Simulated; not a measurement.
Species: La37+. Configuration: [Ne] 3s1 3p6 3d3 (not the ground configuration). Calculated with a radial shooting solver on a logarithmic mesh with Libxc functionals: Dirac Kohn-Sham, PBEsol, spin-unpolarised, spherical densities, finite nucleus; open shells fill j = l - 1/2 first; Fermi nuclear charge, rms radius 4.855 fm.

Normalised radial functions P(r) = r R(r) (large component), r in bohr:

| r | 3s1/2 | 3d5/2 |
|---|---|---|
| 0.002365 | 0.3599 | 0.0001 |
| 0.002935 | 0.4224 | 0.0002 |
| 0.003642 | 0.4911 | 0.0004 |
| 0.004557 | 0.5670 | 0.0007 |
| 0.005656 | 0.6410 | 0.0013 |
| 0.007019 | 0.7101 | 0.0024 |
| 0.008781 | 0.7671 | 0.0046 |
| 0.0109 | 0.7953 | 0.0084 |
| 0.01353 | 0.7809 | 0.0152 |
| 0.01692 | 0.7006 | 0.0278 |
| 0.021 | 0.5404 | 0.0490 |
| 0.02607 | 0.2849 | 0.0850 |
| 0.03235 | -0.0656 | 0.1445 |
| 0.04047 | -0.5002 | 0.2437 |
| 0.05023 | -0.9201 | 0.3911 |
| 0.06234 | -1.2305 | 0.6043 |
| 0.07799 | -1.2900 | 0.9042 |
| 0.0968 | -0.9718 | 1.2603 |
| 0.1201 | -0.2576 | 1.6423 |
| 0.1503 | 0.7540 | 1.9830 |
| 0.1865 | 1.6766 | 2.1507 |
| 0.2315 | 2.1892 | 2.0672 |
| 0.2873 | 2.0995 | 1.7136 |
| 0.3595 | 1.5020 | 1.1634 |
| 0.4461 | 0.8069 | 0.6364 |
| 0.5537 | 0.3098 | 0.2634 |
| 0.6927 | 0.0751 | 0.0729 |
| 0.8597 | 0.0116 | 0.0136 |

3s1/2: eigenvalue -2942.8 eV, 2 radial nodes at r = 0.0312, 0.128 bohr, <r> = 0.266 bohr, 90 % of the charge inside 0.387 bohr. 3d5/2 (empty): eigenvalue -2493.6 eV, 0 radial nodes, <r> = 0.232 bohr, 90 % of the charge inside 0.355 bohr.

The run behind this took 0.07 s (wall time) on one thread (processor not recorded).
